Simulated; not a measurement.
# A rate constant, worked out

An elementary step of BNH$_{2}$ClF, singlet (BNH₂ClF ([NH2][B]([F])[Cl]) → BNHF ([NH][B][F]) + HCl; B–Cl, N–H broken or loosened, Cl–H formed or tightened). The start structure is the reactant molecule, and the electronic barrier above it is 3.262 eV by CCSD(T) at an estimated basis limit (MP2 extrapolated from triple and quadruple zeta, plus CCSD(T) − MP2 in triple zeta). Computed with an electronic-structure code (basis: def2-TZVPP and def2-QZVPP); correlated methods freeze the cores. Extrapolation: Hartree–Fock as exp(−7.88 √X), correlation as X^−2.97. Harmonic wavenumbers at PBE0-D4/def2-TZVP, in cm⁻¹:

Start: 318, 382, 468, 544, 602, 651, 912, 1249, 1441, 1629, 3638, 3747.

Saddle: 768i, 148, 411, 435, 462, 553, 761, 775, 992, 1467, 1960, 3722.

Q: Work out the transition-state-theory rate constant at 400 K from these numbers alone (harmonic vibrations; rotation, path degeneracy and anharmonicity left out), and the Wigner tunnelling factor. Use 1 cm⁻¹ = 1.2398 × 10⁻⁴ eV and k_B = 8.617 × 10⁻⁵ eV/K.

A: Zero-point energies, half the sums: start 15581/2 cm⁻¹ = 0.9659 eV; saddle, real modes only, 11686/2 cm⁻¹ = 0.7244 eV.
Barrier with zero-point energy: 3.262 + 0.7244 − 0.9659 = 3.0205 eV.
k_BT = 0.03447 eV, so the barrier is 87.63 k_BT.
Vibrational partition functions from the zero-point level, ln q = −Σ ln(1 − exp(−hν/k_BT)): start 1.314, saddle 1.901.
k = (k_BT/h) exp(ln q‡ − ln q) exp(−E0/k_BT), with log₁₀(k_BT/h in s⁻¹) = 12.92: log₁₀ k = 12.92 + (0.587 − 87.63)/2.3026 = -24.88, so k ≈ 1 × 10^(-25) s⁻¹.
Wigner factor: 1 + (hν‡/k_BT)²/24 = 1 + (2.76)²/24 = 1.32. A change of 1 kcal/mol (0.043 eV) in the barrier would change k by a factor of 3.5 at this temperature.

No T1 diagnostic of these runs exceeds 0.015.

Labels in which every atom is bracketed show which atoms are joined, not bond orders.

For scale, one of the runs: CCSD(T)/def2-TZVPP, 163 basis functions, launched by `dft run in.yaml --threads 2 --pin off --events-out ev --progress --plain --max-ram 4352MiB`. Time: 25 s of wall clock on 2 CPU threads of an Arm Neoverse V2; the host was shared. Peak host memory: 1.3 GiB.
